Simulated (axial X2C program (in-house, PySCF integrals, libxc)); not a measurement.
HAt⁻: properties at the nuclei

Computed with an axial X2C code built on PySCF integrals: two-component X2C with atomic mean-field Coulomb and Gaunt terms, Gaussian nuclei, basis At dyall-acv3z, H dyall-av3z with contracted cores.

R = 2.320 Å (near the PBE0 minimum at charge -1 of the determinant lowest at the starting distance; the state shown can have its own minimum elsewhere).

Input and command:
```json
{"zs": [85, 1], "q": -1, "bas": ["dyall-acv3z", "dyall-av3z"], "r0": 1.79, "levels": ["PBE0", "HF", "PBE50", "TPSSh", "B3LYP"], "nst": 3}
```
```bash
python soeom.py task.json out
```

Keys: zs atomic numbers; q charge; bas basis sets; r0 starting distance in Å; levels methods; nst determinants followed.

Determinant lowest in the PBE0 search, Ω = 1/2 (⟨Sz⟩ = 0.47, ⟨Lz⟩ = 0.03 at PBE0), spin on the atoms At 0.09, H 0.38:

| level | Eeff magnitude (GV/cm) | Ws magnitude At (kHz) | A∥/gI At (MHz) | qzz At (a.u.) | A∥/gI H (MHz) | qzz H (a.u.) |
| --- | --- | --- | --- | --- | --- | --- |
| PBE0 | 59.4 | 157 | 2880 | 8.30 | 139 | 0.00 |
| HF | 74.4 | 196 | 3040 | 5.75 | 188 | 0.00 |
| PBE50 | 65.5 | 173 | 3000 | 7.69 | 151 | 0.00 |
| TPSSh | 56.9 | 150 | 2770 | 7.84 | 147 | 0.01 |
| B3LYP | 55.4 | 147 | 2940 | 8.48 | 144 | 0.01 |

Eeff is the effective electric field on the electron electric dipole moment in this Ω state and Ws the scalar–pseudoscalar constant of the nucleus named (defined with the proton number Z and per Ω); A∥ (defined per Ω) follows by multiplying with gI = μI/(I μN); qzz is the electric field gradient, eQq0 = 234.96 MHz × Q/barn × qzz. The operators were transformed with the bare-nucleus X2C matrices; with these basis sets, hyperfine constants and field gradients can be off by tens of per cent, and where levels differ in sign neither size nor sign is settled.

(1) With gI(1H) = 5.5857 (g factors from the IAEA table of nuclear moments by Stone), turn the PBE0 values of the first state into constants in MHz.

Each state is one determinant with collinear spin. Unrestricted Hartree–Fock can overshoot spin polarisation at the nuclei. For an anion, determinants above electron detachment, or with a positive highest level, are held by the basis set. The search compared states at one distance, so a state with another bond length can lie lower.

Results:

(1) A∥(1H) = 139 × 5.5857 = 776 MHz.

Run time: the run behind this (2 atoms in its input) took 4.7 s of wall time on one thread of Arm Neoverse V2. The host was shared, so the time is rough.
